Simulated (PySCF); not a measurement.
Identify the unknown among the candidates.

All candidates are C9H8.

| technique | computed result |
| --- | --- |
| UV, first state | lowest singlet excitation: 4.91 eV (252 nm, f = 0.028) [TDDFT PBE0/def2-SVPD] |
| 1H NMR | chemical shifts (computed TMS as zero) by class: 7.77 (1 H), 7.74 (1 H), 7.58 (1 H), 7.47 (1 H), 7.18 (1 H), 6.77 (1 H), 3.54 (2 H) ppm [GIAO PBE0/pcSseg-1] |
| UV, strongest line | among the 8 lowest singlet transitions: S5 at 6.43 eV (193 nm, f = 0.248) [TDDFT PBE0/def2-SVPD] |
| Rotational structure | rotational constants A, B, C: 3.824, 1.609, 1.141 GHz [GFN2-xTB] |
| Triplet | lowest triplet excitation (Tamm–Dancoff): 3.30 eV [TDA PBE0/def2-SVPD] |
| 13C NMR | chemical shifts (computed TMS as zero) by class: 150.3 (1 C), 149.9 (1 C), 141.9 (1 C), 140.2 (1 C), 131.7 (1 C), 129.9 (1 C), 129.2 (1 C), 126.3 (1 C), 42.9 (1 C) ppm [GIAO PBE0/pcSseg-1] |
| Polarisability | 99.8 au [PBE0/def2-SVPD] |
| Dipole | 0.74 D [PBE0/def2-SVPD] |

The electronic properties come from PySCF, for the isolated species, density fitting. Levels stand in brackets. Isolated species at its GFN2-xTB geometry, gas phase. NMR classes are plain means over equivalent atoms (diastereotopic ones count apart unless rotation or inversion swaps them), as if these changed places fast.

Task: Which candidate is it?
A. `C#CCC1=C[C@@H]2C=C[C@H]12`
B. `C#CCC1=CC(=C)C1=C`
C. `C#CC1C=CC=CC=C1`
D. `CC#Cc1ccccc1`
E. `C1=Cc2ccccc2C1`

Result: E. It is `C1=Cc2ccccc2C1`. Numbering: `[CH:1]1=[CH:2][c:3]2[cH:4][cH:5][cH:6][cH:7][c:8]2[CH2:9]1`. Its formula, C9H8, gives 6 degrees of unsaturation: 2 rings and 4 π bonds in the structure found (Kekulé form). 9 carbons fall into 9 classes; from least to most shielded: substituted aromatic carbon [C3] (150.3 ppm), substituted aromatic carbon [C8] (149.9 ppm), alkene CH carbon [C1] (141.9 ppm), alkene CH carbon [C2] (140.2 ppm), aromatic CH carbon [C5] (131.7 ppm), aromatic CH carbon [C6] (129.9 ppm), aromatic CH carbon [C7] (129.2 ppm), aromatic CH carbon [C4] (126.3 ppm), benzylic-type carbon [C9] (42.9 ppm). Hydrogen classes from least to most shielded: 1 H on an aromatic CH carbon, C7 (7.77 ppm), 1 H on an aromatic CH carbon, C4 (7.74 ppm), 1 H on an aromatic CH carbon, C5 (7.58 ppm), 1 H on an aromatic CH carbon, C6 (7.47 ppm), 1 H on an alkene CH carbon, C2 (7.18 ppm), 1 H on an alkene CH carbon, C1 (6.77 ppm), 2 H on a benzylic-type carbon, C9 (3.54 ppm). The optimised geometry has point group Cs and is an asymmetric top.

The others, at the same levels:
- `C#CCC1=C[C@@H]2C=C[C@H]12` fails: its computed 13C shifts are 160.7 (1 C), 154.4 (1 C), 150.9 (1 C), 144.8 (1 C), 82.7 (1 C), 76.7 (1 C), 54.8 (1 C), 49.5 (1 C), 24.2 (1 C) ppm, 1H shifts are 7.25 (1 H), 6.71 (1 H), 6.51 (1 H), 3.92 (1 H), 3.75 (1 H), 3.40 (1 H), 3.19 (1 H), 1.42 (1 H) ppm and rotational constant A is 3.334 GHz (against 3.824 GHz).
- `C#CC1C=CC=CC=C1` fails: it has 6 carbon classes against 9; its computed 13C shifts are 137.5 (2 C), 130.1 (2 C), 127.5 (2 C), 91.9 (1 C), 74.9 (1 C), 33.8 (1 C) ppm, 1H shifts are 7.14 (2 H), 6.57 (2 H), 5.38 (2 H), 1.81 (1 H), 1.59 (1 H) ppm and smallest rotational constant is 1.006 GHz (against 1.141 GHz).
- `CC#Cc1ccccc1` fails: it has 7 carbon classes against 9; its computed 13C shifts are 138.6 (2 C), 133.6 (2 C), 132.6 (1 C), 129.0 (1 C), 96.0 (1 C), 87.5 (1 C), 5.8 (1 C) ppm, 1H shifts are 7.74 (2 H), 7.57 (2 H), 7.51 (1 H), 2.28 (3 H) ppm and rotational constant A is 5.558 GHz (against 3.824 GHz).
- `C#CCC1=CC(=C)C1=C` fails: its computed 13C shifts are 163.8 (1 C), 156.4 (1 C), 153.2 (1 C), 153.0 (1 C), 98.3 (1 C), 97.3 (1 C), 83.3 (1 C), 77.9 (1 C), 20.3 (1 C) ppm, 1H shifts are 7.39 (1 H), 5.02 (1 H), 4.99 (1 H), 4.95 (1 H), 4.85 (1 H), 3.37 (2 H), 1.57 (1 H) ppm and static isotropic polarisability is 107.7 au (against 99.8 au).

Each candidate is one conformer, not necessarily the lowest. The conformers computed, where there is a choice (atom-mapped SMILES and torsion angles):
- `[CH:1]#[C:2][CH2:3][C:4]1=[CH:5][C@@H:6]2[CH:7]=[CH:8][C@H:9]12`: C2–C3–C4–C5 118°
- `[CH:1]#[C:2][CH2:3][C:4]1=[CH:5][C:6](=[CH2:7])[C:8]1=[CH2:9]`: C2–C3–C4–C5 0°

Timing: 8 timed runs behind this (inputs of 17 atoms) took 22 to 49 s of wall time each (median 36 s), on one thread of Arm Neoverse V1 or Arm Neoverse V2 (where recorded). Among them: PBE0/pcSseg-1 NMR shielding (5 runs), 22 to 46 s each; TDDFT PBE0/def2-SVPD (2 runs), 46 to 49 s each. The times give a sense of scale, and aren't a controlled comparison. Some hosts were shared, so the times are rough.
